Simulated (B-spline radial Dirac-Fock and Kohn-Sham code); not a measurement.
**Binding energies of No⁹²⁺**

System: No⁹²⁺, [He] 2s2 2p6; nuclear rms radius 5.8989 fm (A = 259).

Model: Dirac-Fock ΔSCF + Breit + QED. Program: a radial atomic solver. Correlation and solid-state effects are left out. Energies are counted from the vacuum level.

All terms are in eV, carry their sign (relaxation lowers the binding energy) and add up to the binding energy; ⟨r⟩ is the mean radius of the orbital in the initial state.

```
subshell  −ε (Koopmans)  relaxation    Breit  self-energy  vacuum polarisation  binding energy  ⟨r⟩ (bohr)
       K       160872.3      -32.04  -655.21      -531.09               156.20        159810.1       0.012
      L1        39271.8       -3.67   -82.39       -97.33                28.07         39116.4       0.047
      L2        38465.7       -6.55  -142.34       -16.15                 5.26         38305.9       0.038
      L3        31769.8       -3.14   -62.62       -10.94                -0.39         31692.7       0.049
```

For the deepest level, K (1s), the Breit terms make up -0.410 % of the binding energy, QED -0.235 % and orbital relaxation -0.020 %.

Going to the tabulated ground configuration of the next ion removes an electron from L3 (2p3/2), computed at 31692.7 eV. NIST lists 31700 ± 400 eV as the ionisation energy of this species (theoretical), +7.29 eV from the computed value, within the stated uncertainty.
